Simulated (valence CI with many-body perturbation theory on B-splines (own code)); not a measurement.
Values are calculated unless marked as measured or tabulated.
# Es59+ in three bases

Level of theory: valence CI with perturbative core correlation (CI+MBPT): four valence electrons over a frozen Dirac-Fock core [Kr], radial functions for each j: 7 s, 7 p, 8 d, 6 f, 4 g, 1 h, with the one-electron correlation potential Σ1, the two-electron term Σ2, the three-electron term Σ3, Breit, model QED; selected CI, second order for the rest, scaled by the run's own slope (own B-spline code, finite nucleus).

No measured spectrum was set against this ion. As an estimate, large intervals hold to a few tenths of a per cent, small ones and those within an open d or f shell to about a per cent. The list stops below the first excitations out of the core. Only levels of the ground parity were solved; by the run's estimate the other parity begins above the list, which can be wrong where configurations are misplaced.

The reference run has the lowest level (4d3/2^4) J=0 and an ionisation energy of 3867.40 eV. Its largest variational space holds 17201 state functions.

Levels are named by their leading jj configuration (3d3/2^4 stands for four electrons in 3d with j = 3/2), which in mixed levels can hold well under half, so a name can repeat and another be missing. Letters in brackets count levels of one name in rising energy.

Changed runs:
A. basis 6 s, 6 p, 5 d, 5 f, 1 g
B. basis 5 s, 5 p, 4 d, 4 f

Excitation energies of the reference run in cm⁻¹, and shifts in cm⁻¹:

```tsv
Level	Reference	A	B
(4d3/2^3 4d5/2) J=1	640561	-262	-544
(4d3/2^3 4d5/2) J=4	700855	-27	+239
(4d3/2^3 4d5/2) J=2	718105	-83	+446
(4d3/2^3 4d5/2) J=3	731637	-59	+514
(4d3/2^2 4d5/2^2) J=2 [a]	1320210	-344	-487
(4d3/2^2 4d5/2^2) J=0 [a]	1323430	-314	-723
(4d3/2^2 4d5/2^2) J=4 [a]	1340570	-259	-317
(4d3/2^2 4d5/2^2) J=3 [a]	1347400	-307	-276
(4d3/2^2 4d5/2^2) J=5	1366650	-158	+101
(4d3/2^2 4d5/2^2) J=6	1383810	-55	+390
(4d3/2^2 4d5/2^2) J=1	1391290	-165	+370
(4d3/2^2 4d5/2^2) J=3 [b]	1401830	-98	+570
Ionisation energy (eV)	3867.40	-0.07	-0.15
```

Cost: 3 timed runs behind this took 32 to 48 s of wall time each, on one thread of Arm Neoverse V1. The hosts were shared with other jobs.
